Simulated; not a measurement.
Consider the formal loss of a carbene: `CB(F)CI` → `CB(F)I` + `[CH2]` (triplet).

Program: an electronic-structure code. Geometries: PBE0-D4/def2-TZVP. ΔE: electronic, gas phase. CCSD(T)/CBS is the MP2 limit (def2-TZVPP, def2-QZVPP) plus CCSD(T) − MP2 in def2-TZVPP, frozen cores. This one scheme is used for every species. Functionals use def2-TZVPP. HSE06 is defined as in plane-wave codes. Triplets are unrestricted, without spin–orbit coupling. def2 core potentials past Kr. For I outer-core shells are correlated without core-valence functions, which leaves a few kJ/mol of doubt a bond. Each species was taken in one conformer, which may not be the lowest.

`CB(F)CI`:

Cartesian coordinates in Å:
```
C -0.519 -1.187 0.553
B -0.518 0.188 -0.182
F -1.618 0.566 -0.837
C 0.681 1.196 -0.184
I 1.803 0.442 -1.866
H -1.062 -1.950 -0.008
H -1.052 -1.063 1.505
H 0.481 -1.555 0.786
H 1.364 1.136 0.660
H 0.440 2.228 -0.428
```

`CB(F)I`:

Cartesian coordinates in Å:
```
C -0.312 0.453 -0.535
B 0.364 -0.606 0.374
F 0.904 -1.704 -0.106
I 0.482 -0.350 2.504
H -1.328 0.667 -0.191
H 0.233 1.400 -0.467
H -0.343 0.139 -1.580
```

`[CH2]` (triplet):

```xyz
3

C    -0.011    0.137    0.240
H    -0.951   -0.326   -0.016
H     0.962    0.189   -0.223
```

(1) Is it downhill or uphill in electronic energy at CCSD(T)/CBS, and by how much? (An estimate is asked.)

(2) What do these levels give: r2SCAN-D4, PBE0-D4, HSE06-D4, ωB97M-V, B2PLYP, BLYP, r2SCAN, HF/def2-SVP, CCSD(T)/def2-SVP, HF/def2-TZVPP, SCS-MP2/def2-QZVPP, HF/CBS(def2)? (Estimate.)

Largest T1 diagnostic among the species: 0.011.

Results:

(1) The calculation gave: Uphill: ΔE = +91.8 kcal/mol.

(2) The program gave: r2SCAN-D4 84.9, PBE0-D4 89.8, HSE06-D4 89.9, ωB97M-V 91.6, B2PLYP 88.7, BLYP 86.6, r2SCAN 84.4, HF/def2-SVP 55.3, CCSD(T)/def2-SVP 84.2, HF/def2-TZVPP 55.2, SCS-MP2/def2-QZVPP 93.7, HF/CBS(def2) 55.2 kcal/mol.

Leaving LDA and LC-ωPBE aside and taking each functional with its dispersion term where it has one, the values, not all of them listed here, spread over 9.3 kcal/mol, from r2SCAN0-D4 to ωB97X-V. LDA lies +16.6 kcal/mol from PBE without D4. From r2SCAN to r2SCAN0 (25 % exact exchange), in def2-TZVPP and without D4, ΔE moves by −1.2 kcal/mol.

Wall times of runs on species here (3 to 10 atoms): LC-wPBE/def2-TZVPP single point (3 runs), 0.55 to 2.8 s each on 2 to 4 threads; r2SCAN-D4/def2-TZVPP single point (3 runs), 0.91 to 3.9 s each on 2 to 4 threads; B97M-V/def2-TZVPP single point (3 runs), 1.1 to 7 s each on 2 to 4 threads; wB97M-V/def2-TZVPP single point (3 runs), 1.6 to 11 s each on 2 to 4 threads; MP2/def2-QZVPP single point, 13 s on 4 threads; PBE0-D4/def2-TZVP vibrational analysis (3 runs), 1.9 s to 2.4 min each on 2 to 4 threads. They ran on AMD EPYC 7R13 or Intel Xeon Platinum 8581C (where recorded). Some hosts were shared, and the program was a development build.
